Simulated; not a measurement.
Basis-set extrapolation for C₂H₄AlClO (`O/[C]([AlH2])=C\Cl`) (PBE0-D4/def2-TZVP geometry, frozen core, the Gaussian-basis code of the program). Multiplicity 1, RHF reference.

```csv
,def2-TZVPP,def2-QZVPP
HF,-854.388501,-854.415417
MP2 correlation,-0.825745,-0.891341
CCSD(T) correlation,-0.903798,not run
```

Energies in hartree. Use E(X) = E(∞) + A·exp(−7.88·√X) for Hartree–Fock and E(X) = E(∞) + B·X^(−2.97) for correlation, with X = 3 and 4, and add CCSD(T) minus MP2 of the smaller set to the MP2 limit.

Q: What is the CCSD(T) energy at the basis-set limit?

A: HF limit: -854.415417 + (-0.026916) × 0.13774 = -854.41912. MP2 limit: -0.891341 + (-0.065596) × 0.74074 = -0.93993. Higher-order term: -0.903798 − (-0.825745) = -0.07805. Total: -855.43710 hartree, 90.9 kcal/mol below CCSD(T)/def2-TZVPP.

Wall-clock times of runs on this molecule (9 atoms): PBE0-D4/def2-TZVPP single point, 2.5 s; CCSD(T)/def2-TZVPP single point, 78 s. They ran on 4 threads of Arm Neoverse V2. The hosts were shared with other jobs. The program was a development build.
